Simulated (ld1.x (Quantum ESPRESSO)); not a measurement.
**Building the PAW potential for Cl (PBE, scalar-relativistic).**

- Element: chlorine
- Generator: ld1.x (Quantum ESPRESSO) 7.5
- Type: PAW
- Functional: PBE
- Relativity: scalar-relativistic
- Frozen core: [He]
- Valence charge: 15
- Reference configuration: 2s2 2p6 3s2 3p5
- Partial waves: 2s (bound): rcut 0.75, rcutus 0.90 bohr; 3s (bound): rcut 0.75, rcutus 0.90 bohr; 2p (bound): rcut 0.60, rcutus 0.70 bohr; 3p (bound): rcut 0.60, rcutus 0.70 bohr
- Local potential: all-electron potential smoothed inside 0.70 bohr (lloc = -1)
- Core correction: Bessel-smoothed model core, default radius (core density twice the valence density)
- Augmentation charge: PSQ, inside the norm-conserving radii

All-electron outer shells of the reference configuration (PBE, scalar-relativistic, ld1.x):

```tsv
shell	level (eV)	outermost node (bohr)	outermost maximum (bohr)
1s	-2751.31	–	0.06
2s	-252.70	0.12	0.36
2p	-191.63	–	0.30
3s	-20.69	0.55	1.29
3p	-8.59	0.53	1.43
```

Calculated quality:

- Largest excitation error: +230 meV (all-electron minus pseudo) for 2s2 2p5 3s2 3p5, out of 7 test configurations
- Lowest eigenvalue of the overlap operator: -0.28 (s channel); it is negative, so in a basis up to 400 Ry S is not positive definite and the file is unfit for use
- Density cutoff estimated by the generator: 807 Ry

The ghost test of this file was not conclusive. Its overlap operator is not positive definite in a basis up to 400 Ry (lowest eigenvalue s -0.28), so the file is unfit for use: the generalised eigenproblem breaks down once the basis is large enough, and its test numbers describe a broken file.

Generation and tests took about 1.4 s on one core of a shared server CPU.
